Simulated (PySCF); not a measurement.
Choosing a molecule for a target property.

All species are isolated and taken at one optimised geometry (atoms past krypton carry core potentials, spin–orbit coupling is left out). Electronic properties by PySCF.

Dipoles, sizes and rotational constants follow the conformer. The torsions of the flexible species, by atom-mapped SMILES:
- `[CH:1]#[C:2][Si:3]1([N:4]([CH3:5])[CH3:6])[SiH2:7][SiH2:8][SiH2:9]1`: C2–Si3–N4–C5 -36°
- `[O:1]=[C:2]1[O:3][CH2:4][C@@H:5]1[CH2:6][Cl:7]`: C4–C5–C6–Cl7 72°
- `[CH2:1]=[CH:2][SiH2:3][n:4]1[cH:5][cH:6][c:7]([F:8])[cH:9]1`: C1–C2–Si3–N4 -4°, C2–Si3–N4–C5 102°
- `[BH2:1][CH2:2][BH:3][O:4][C@@H:5]([CH3:6])[CH2:7][Cl:8]`: B1–C2–B3–O4 -86°, C2–B3–O4–C5 1°, B3–O4–C5–C6 136°, O4–C5–C7–Cl8 175°
- `[CH:1]#[C:2][GeH2:3][CH2:4][F:5]`: C2–Ge3–C4–F5 179°
- `[CH3:1][CH2:2][O:3][GeH2:4][GeH3:5]`: C1–C2–O3–Ge4 69°, C2–O3–Ge4–Ge5 38°
- `[CH:1]#[C:2][C:3]#[C:4][C:5]#[C:6][C:7](=[O:8])[OH:9]`: H–O9–C7–C6 180°
- `[CH3:1][O:2][C:3](=[O:4])/[CH:5]=[CH:6]\[Cl:7]`: C1–O2–C3–O4 0°, O2–C3–C5–C6 179°

**Question.** Wanted: dipole moment above 2 D (CAM-B3LYP/def2-SVPD) and HOMO–LUMO gap below 8 eV (CAM-B3LYP/def2-SVPD), at PBE0-D3(BJ)/def2-SVP geometries. Which candidate meets both?
A. `C#[C][GeH2][CH2]F`
B. `C#C[Si]1(N(C)C)[SiH2][SiH2][SiH2]1`
C. `BCBO[C@@H](C)CCl`
D. `O=C1OC[C@@H]1CCl`
E. `C=C[SiH2]n1ccc(F)c1`
F. `[O+]#[C-]->[Au][Cl]`

**Answer.** E. Computed values:
```csv
species,dipole moment,HOMO–LUMO gap
BCBO[C@@H](C)CCl,0.47 D,9.23 eV
C#C[Si]1(N(C)C)[SiH2][SiH2][SiH2]1,1.21 D,7.01 eV
C#[C][GeH2][CH2]F,1.72 D,10.31 eV
O=C1OC[C@@H]1CCl,2.53 D,10.44 eV
C=C[SiH2]n1ccc(F)c1,3.07 D,7.97 eV
[O+]#[C-]->[Au][Cl],4.39 D,8.10 eV
```

**Question.** Wanted: lowest triplet excitation (Tamm–Dancoff) below 4.5 eV (TDA CAM-B3LYP/def2-SVPD) and static isotropic polarisability above 140 au (CAM-B3LYP/def2-SVPD), at PBE0-D3(BJ)/def2-SVP geometries. Which candidate meets both?
A. `CC[O][GeH2][GeH3]`
B. `[O+]#[C-]->[Au][Cl]`
C. `C#C[Si]1(N(C)C)[SiH2][SiH2][SiH2]1`
D. `C=C[SiH2]n1ccc(F)c1`

**Answer.** C. Computed values:
```csv
species,lowest triplet excitation (Tamm–Dancoff),static isotropic polarisability
C#C[Si]1(N(C)C)[SiH2][SiH2][SiH2]1,3.62 eV,174.3 au
C=C[SiH2]n1ccc(F)c1,4.12 eV,100.1 au
[O+]#[C-]->[Au][Cl],4.83 eV,59.7 au
CC[O][GeH2][GeH3],5.83 eV,94.4 au
```

**Question.** Wanted: vertical ionisation energy between 8 eV and 10 eV (ΔSCF CAM-B3LYP/def2-SVPD) and lowest singlet excitation below 6.2 eV (TDDFT CAM-B3LYP/def2-SVPD), at PBE0-D3(BJ)/def2-SVP geometries. Which candidate meets both?
A. `C=C[SiH2]n1ccc(F)c1`
B. `C#[C][GeH2][CH2]F`
C. `C#C[Si]1(N(C)C)[SiH2][SiH2][SiH2]1`
D. `CC[O][GeH2][GeH3]`

**Answer.** A. Computed values:
```
                           species  vertical ionisation energy  lowest singlet excitation
C#C[Si]1(N(C)C)[SiH2][SiH2][SiH2]1                     7.74 eV                    3.91 eV
               C=C[SiH2]n1ccc(F)c1                     8.33 eV                    5.60 eV
                 CC[O][GeH2][GeH3]                     9.56 eV                    6.32 eV
                 C#[C][GeH2][CH2]F                    10.40 eV                    6.09 eV
```

**Question.** Wanted: electronic spatial extent ⟨r²⟩ about the centre of nuclear charge between 900 bohr² and 1100 bohr² (CAM-B3LYP/def2-SVPD) and smallest rotational constant above 0.7 GHz (PBE0-D3(BJ)/def2-SVP), at PBE0-D3(BJ)/def2-SVP geometries. Which candidate meets both?
A. `COC(=O)/C=C\Cl`
B. `C#C[Si]1(N(C)C)[SiH2][SiH2][SiH2]1`
C. `C#CC#CC#CC(=O)O`
D. `CC[O][GeH2][GeH3]`
E. `O=C1OC[C@@H]1CCl`
F. `C#[C][GeH2][CH2]F`

**Answer.** E. Computed values:
```csv
species,electronic spatial extent ⟨r²⟩ about the centre of nuclear charge,smallest rotational constant
C#[C][GeH2][CH2]F,766 bohr²,1.449 GHz
O=C1OC[C@@H]1CCl,1039 bohr²,1.025 GHz
COC(=O)/C=C\Cl,1143 bohr²,0.943 GHz
CC[O][GeH2][GeH3],1281 bohr²,0.888 GHz
C#CC#CC#CC(=O)O,2254 bohr²,0.439 GHz
C#C[Si]1(N(C)C)[SiH2][SiH2][SiH2]1,2459 bohr²,0.554 GHz
```

Wall times: PBE0-D3(BJ)/def2-SVP geometry optimisation (6 runs, 10 to 22 atoms), 51 s to 3.1 min each; TDDFT CAM-B3LYP/def2-SVPD (9 runs, 4 to 22 atoms), 8.4 s to 8.4 min each. They ran on one thread of Arm Neoverse N1 or Arm Neoverse V2 (where recorded). The times give a sense of scale, and aren't a controlled comparison. Some hosts were shared with other jobs.
